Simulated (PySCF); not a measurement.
Adding and removing an electron: HgAt

PBE0; Hg def2-SVP with ECP60, At def2-SVP with ECP60; scalar-relativistic core potentials (PySCF 2.14). Neutral (UKS): doublet (σ ↑), Re = 2.940 Å, ωe = 90.2 cm⁻¹, De = 0.46 eV, HOMO -6.76 eV, LUMO -4.42 eV.

HgAt⁺ (UKS): singlet (closed shell), Re = 2.699 Å, ωe = 152 cm⁻¹. The energies at the minima are -415.99823 hartree for HgAt and -415.68186 for HgAt⁺.

(1) Work out the adiabatic ionisation energy, without and with harmonic zero-point energies (1 hartree = 27.2114 eV, 1 eV = 8065.5 cm⁻¹), and the change of the bond length.

Weak bonds: HgAt. Basis-set superposition, not corrected here, can be much of De in a small basis, most of all at correlated wavefunction levels. Spin–orbit coupling is left out, which matters for elements this heavy, above all for dissociation energies. States were picked by a PBE0 search and need not be the measured ground states.

Answers

(1) At PBE0: 0.31637 hartree = 8.609 eV between the minima; the zero-point term (152.0 − 90.2)/2 cm⁻¹ = +0.004 eV makes it 8.613 eV. Re changes by -24.1 pm against the neutral. The electron leaves a σ orbital, and the shorter bond of the ion fits an antibonding orbital, or a change in how ionic the bond is.
